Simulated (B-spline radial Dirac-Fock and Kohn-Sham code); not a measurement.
Electron momentum distribution of Cf⁵⁴⁺: Compton profiles

System: Cf⁵⁴⁺, [Kr] 4d8.

The computed values come from a radial finite-basis atomic code: the impulse approximation on configuration-average Dirac-Fock orbitals. pz is in atomic units of momentum; subshell profiles are per electron, for a selection of subshells; open shells are spread over both j values by their weights.

| pz | J total | J 3s1/2 | J 3d5/2 | J 4p1/2 | J 4d5/2 |
| --- | --- | --- | --- | --- | --- |
| 0 | 1.600 | 0.0522 | 0.0229 | 0.0585 | 0.0473 |
| 0.6 | 1.596 | 0.0520 | 0.0229 | 0.0585 | 0.0473 |
| 0.8 | 1.593 | 0.0518 | 0.0229 | 0.0585 | 0.0473 |
| 1 | 1.589 | 0.0515 | 0.0229 | 0.0584 | 0.0473 |
| 1.2 | 1.584 | 0.0512 | 0.0229 | 0.0584 | 0.0473 |
| 1.4 | 1.579 | 0.0509 | 0.0229 | 0.0583 | 0.0473 |
| 1.6 | 1.572 | 0.0505 | 0.0229 | 0.0583 | 0.0472 |
| 1.8 | 1.565 | 0.0500 | 0.0229 | 0.0581 | 0.0472 |
| 2 | 1.556 | 0.0495 | 0.0229 | 0.0580 | 0.0472 |
| 2.5 | 1.531 | 0.0480 | 0.0229 | 0.0573 | 0.0472 |
| 3 | 1.500 | 0.0463 | 0.0229 | 0.0561 | 0.0471 |
| 4 | 1.421 | 0.0422 | 0.0229 | 0.0522 | 0.0464 |
| 5 | 1.320 | 0.0375 | 0.0229 | 0.0460 | 0.0447 |
| 7 | 1.082 | 0.0274 | 0.0227 | 0.0296 | 0.0370 |
| 10 | 0.7539 | 0.0147 | 0.0218 | 0.0107 | 0.0192 |
| 15 | 0.4530 | 0.00520 | 0.0176 | 0.00521 | 0.00391 |
| 20 | 0.2992 | 0.00411 | 0.0118 | 0.00395 | 0.00282 |
| 30 | 0.1359 | 0.00285 | 0.00368 | 0.000615 | 0.00154 |
| 40 | 0.06795 | 0.000946 | 0.000990 | 0.000308 | 0.000464 |
| 60 | 0.02282 | 0.000135 | 8.40e-05 | 0.000205 | 3.98e-05 |
| 100 | 0.005616 | 9.64e-05 | 1.81e-06 | 3.54e-05 | < 1e-6 |

J(0) = 1.600. The 4p3/2 subshell gives the largest part, 16 %.

Mean momentum ⟨p⟩ by subshell (a.u.): 1s1/2 127, 2s1/2 44.9, 2p1/2 57.8, 2p3/2 44.6, 3s1/2 22.2, 3p1/2 26.4, 3p3/2 22.5, 3d3/2 26.9, 3d5/2 25.8, 4s1/2 13.2, 4p1/2 14.8, 4p3/2 13.3, 4d3/2 15.1, 4d5/2 14.7.
